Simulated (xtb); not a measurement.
Intended: BF, charge +1, doublet, at a GFN2-xTB geometry (a state made from the parent by changing its charge; the spin is typed, not shown lowest), xtb with GFN2-xTB.

xtb was given this input:
```
$ xtb mol.xyz --gfn 2 --chrg 1 --uhf 1 --alpb c2 --json

# file mol.xyz
2

B     -0.00000000    -0.00000000    -0.77001619
F      0.00000000     0.00000000     0.42778677
```

What the program printed (banner, timings and long lists left out):

```
   ID    Z sym.   atoms
    1    5 B      1
    2    9 F      2

           -------------------------------------------------
          |                Calculation Setup                |
           -------------------------------------------------

########################################################################
[ERROR] Program stopped due to fatal error
-2- Could not setup defaults
-1- solv_model_loadInternalParam: solvent: 'c2' is not parametrized
########################################################################
```

Problem. Diagnose this run.

Solution. The solvent name is misspelt. The program stops before any SCF cycle: `-1- solv_model_loadInternalParam: solvent: 'c2' is not parametrized`. Mend: a solvent from the ALPB list, or none as in the mended run.
```diff
-$ xtb mol.xyz --gfn 2 --chrg 1 --uhf 1 --alpb c2 --json
+$ xtb mol.xyz --gfn 2 --chrg 1 --uhf 1 --json
```
The mended run converges to -5.30753 Eh.
